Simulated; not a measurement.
The numbers below are computed, except where a source is named.
Question: Lr VI, 98 electrons, occupied as [Rn] 5f12. Code: a radial shooting solver on a logarithmic mesh with Libxc functionals. Model: Dirac Kohn-Sham, BLYP, spin-unpolarised, spherical densities, point nucleus; open shells are shared between the two j in proportion to 2j + 1.

Spin-orbit splittings of the eigenvalues, e(l+1/2) - e(l-1/2), with zeta = 2 splitting/(2l+1) and mean radii in bohr:

| shell | occ. | splitting (eV) | zeta (eV) | <r> j=l-1/2 | <r> j=l+1/2 |
|---|---|---|---|---|---|
| 2p | 6 | 6848 | 4565 | 0.03730 | 0.04918 |
| 3p | 6 | 1624 | 1083 | 0.1149 | 0.1361 |
| 3d | 10 | 303.5 | 121.4 | 0.1165 | 0.1225 |
| 4p | 6 | 446.8 | 297.9 | 0.2619 | 0.3018 |
| 4d | 10 | 77.60 | 31.04 | 0.2947 | 0.3059 |
| 4f | 14 | 21.94 | 6.268 | 0.2873 | 0.2926 |
| 5p | 6 | ? | ? | 0.5491 | 0.6315 |
| 5d | 10 | 17.52 | 7.008 | 0.6835 | 0.7106 |
| 5f | 12 | 2.927 | 0.8362 | 0.9170 | 0.9403 |
| 6p | 6 | 21.34 | 14.23 | 1.247 | 1.469 |

Estimate the 5p splitting.

Answer: 119.2 eV (zeta = 79.48 eV).

The calculation behind this needed 0.21 s of wall time on one thread (processor not recorded).
